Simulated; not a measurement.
Neutral scandium, configuration [Ar] 3d1 4s2.

Method: scalar-relativistic Kohn-Sham, PBE, spin-unpolarised, spherical densities, point nucleus; computed with a radial shooting solver on a logarithmic mesh with Libxc functionals.

Energy parts (eV):
total: -20791.034
kinetic: 20948.977
electron-nucleus: -49388.763
Hartree: 8706.533
exchange-correlation: -1057.781

Orbitals (lengths in bohr, moments of r in powers of bohr; <r^-3> diverges for s and p1/2):
| orbital | occ. | eigenvalue (eV) | <1/r> | <r> | <r^4> | <r^-3> |
|---|---|---|---|---|---|---|
| 1s | 2 | -4397.271 | 20.77 | 0.07304 | 0.0001326 | - |
| 2s | 2 | -474.3289 | 4.296 | 0.3435 | 0.03448 | - |
| 2p | 6 | -388.2597 | 4.199 | 0.3077 | 0.02835 | 223.5 |
| 3s | 2 | -55.0391 | 1.304 | 1.075 | 2.891 | - |
| 3p | 6 | -33.6246 | 1.173 | 1.168 | 4.593 | 24.70 |
| 4s | 2 | -4.1831 | 0.3478 | 3.721 | 420.0 | - |
| 3d | 1 | -3.2334 | 0.7600 | 1.869 | 70.98 | 1.368 |
| 4p | 0 | -1.4672 | 0.2537 | 5.066 | 1623 | 1.089 |

The highest occupied level is 3d at -3.233 eV. Summed over all electrons, <r^2> = 50.00 bohr^2, which gives a Langevin (diamagnetic) susceptibility term of -39.6 x 10^-6 cm^3/mol.

The run behind this took 0.09 s of wall time on one thread (processor not recorded).
